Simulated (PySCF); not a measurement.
## What settings do to a single point of Gd(CH3)3

The sound run of Gd(CH3)3 (singlet in the valence; each metal's 4f electrons, 7 of them, lie in its core potential, out of spins and levels) uses PySCF 2.14.0, RKS BP86, Gd lcecp-1-SVP with ECP53, C def2-SVP, H def2-SVP; non-relativistic Hamiltonian with scalar-relativistic core potentials where named; density fitting; no spin-orbit coupling, grid (50, 194), threshold 1e-8 Eh and 55 cycles, at the relaxed geometry:

```xyz
13

Gd    0.0000    0.0000    0.9299
C     2.1796   -0.0040   -0.0509
H     2.2002    0.6599   -0.9476
H     2.9912    0.3589    0.6262
H     2.4786   -1.0211   -0.3980
C    -1.0863    1.8896   -0.0509
H    -1.6716    1.5755   -0.9476
H    -1.8065    2.4110    0.6262
H    -0.3550    2.6571   -0.3980
C    -1.0933   -1.8856   -0.0509
H    -0.5286   -2.2354   -0.9476
H    -1.1848   -2.7699    0.6262
H    -2.1236   -1.6360   -0.3980
```

There Gd1 has a Mulliken charge of 0.90 e and the dipole about the centre of mass is 4.32 D. Each run below changes one thing and starts from free metal ions and neutral atoms unless it says otherwise; with 55 cycles, smearing, a level shift and second-order steps follow where DIIS fails, and their cycles count. Energy shifts count from the sound run. On f atoms grids over 110 angular points are at least (60, 302).

```
                                change        outcome  cycles  energy shift (eV)  largest force component (eV/Å)  charge on Gd1 (e)  dipole about the centre of mass (D)
C6 put 0.5 Å from Gd1, limit 78 cycles  not converged      78                  –                               –                  –                                    –
                all coordinates × 1.05      converged       9               0.57                            1.35               0.93                                 4.70
                       threshold 1e-05      converged       6             0.0000                            0.01               0.90                                 4.31
   spin (2S) set to 8, limit 59 cycles  not converged      59                  –                               –                  –                                    –
```

(1) How does the run with this change end: start from a density of up to 30 smeared cycles (not counted)?

Forces carry noise of the integration grid, about 0.01 to 0.03 eV/Å.

A frequency check found unstable modes (3, the lowest at -53 cm⁻¹), so the relaxed geometry is probably a saddle point. An lcecp potential fixes the number of 4f electrons, so in runs with it no electron can move into or out of that shell.

Results:

(1) outcome converged, cycles 7, energy shift (eV) 0.0000, largest force component (eV/Å) 0.01, charge on Gd1 (e) 0.90, dipole about the centre of mass (D) 4.32.

Time and hardware: 7 timed runs behind this (inputs of 13 atoms; 2 unconverged or failed) lasted 6.2 s to 2.8 min of wall time each (median 23 s), on 2 threads of Arm Neoverse V1. The hosts were shared, so the times are rough.
